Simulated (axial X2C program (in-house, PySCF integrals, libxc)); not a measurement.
## Which molecule has these constants?

Calculated with an axial X2C code built on PySCF integrals, spin-free (one-electron X2C) or two-component (2c: spin–orbit coupling with atomic mean-field Coulomb and Gaunt terms, which also bring small scalar terms), in Dyall basis sets with cores contracted in-house; open shells are unrestricted.

A two-component PBE0 calculation in a Dyall 3-zeta basis gave Re = 3.376 Å, ωe = 181.5 cm⁻¹, De = 1.03 eV, Ω = 1/2.

Task: Which molecule is it?
A. LiCs⁺
B. LiRb⁺
C. LiH⁺
D. LiFr⁺
E. LiNa⁺

Result: E. The others have LiFr⁺ 4.249 Å and 119.6 cm⁻¹ (Ω = 1/2); LiCs⁺ 4.245 Å and 120.5 cm⁻¹ (Ω = 1/2); LiH⁺ 2.213 Å and 440.0 cm⁻¹ (Ω = 1/2); LiRb⁺ 4.028 Å and 132.3 cm⁻¹ (Ω = 1/2).

Each entry is the lowest single determinant of a limited PBE0 search at one distance. De goes to single-determinant-based atoms at the same level (for ions the charge split of lowest energy) and is withheld (n/a) where an atom does not fit its ground term or J level. Main or longest-lived isotopes.

Time and hardware: 5 timed runs behind this (inputs of 2 atoms) needed 0.47 to 8.6 s of wall time each (median 3.4 s), on one thread of Arm Neoverse V1 (where recorded). Some hosts were shared with other jobs.
